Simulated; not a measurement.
Results of a calculation; reference values are marked as such.
All-electron atom: In2+ in [Kr] 4d10 6s1 (not the ground configuration).

Code: a radial shooting solver on a logarithmic mesh with Libxc functionals. Model: Dirac Kohn-Sham, BLYP, spin-unpolarised, spherical densities, point nucleus.

Energy parts (eV):
total: -160066.580
kinetic: 168204.665
electron-nucleus: -387347.581
Hartree: 63427.915
exchange-correlation: -4351.579

Orbitals (lengths in bohr, moments of r in powers of bohr; <r^-3> diverges for s and p1/2):
orbital  occ.  eigenvalue (eV)   <1/r>  <r^-3>
1s1/2       2        -27764.88   51.86       -
2s1/2       2        -4175.832   12.00       -
2p1/2       2        -3896.106   11.98       -
2p3/2       4        -3685.111   11.19    4021
3s1/2       2        -811.0646   4.227       -
3p1/2       2        -698.1806   4.135       -
3p3/2       4        -660.0793   3.941   739.5
3d3/2       4        -460.3120   3.785   115.4
3d5/2       6        -452.5048   3.735   108.0
4s1/2       2        -142.7872   1.645       -
4p1/2       2        -105.8981   1.526       -
4p3/2       4         -99.2124   1.464   129.7
4d3/2       4         -42.0660   1.165   13.45
4d5/2       6         -41.1800   1.149   12.44
5s1/2       0         -27.3926  0.5740       -
5p1/2       0         -19.7448  0.4843       -
5p3/2       0         -19.0512  0.4682   13.48
6s1/2       1         -10.7747  0.2560       -

The highest occupied level is 6s1/2 at -10.775 eV. The configuration is held as typed, so some empty levels lie below it. Summed over all electrons, <r^2> = 53.28 bohr^2, which gives a Langevin (diamagnetic) susceptibility term of -42.2 x 10^-6 cm^3/mol.

The calculation behind this took 0.19 s of wall time on one thread (processor not recorded).
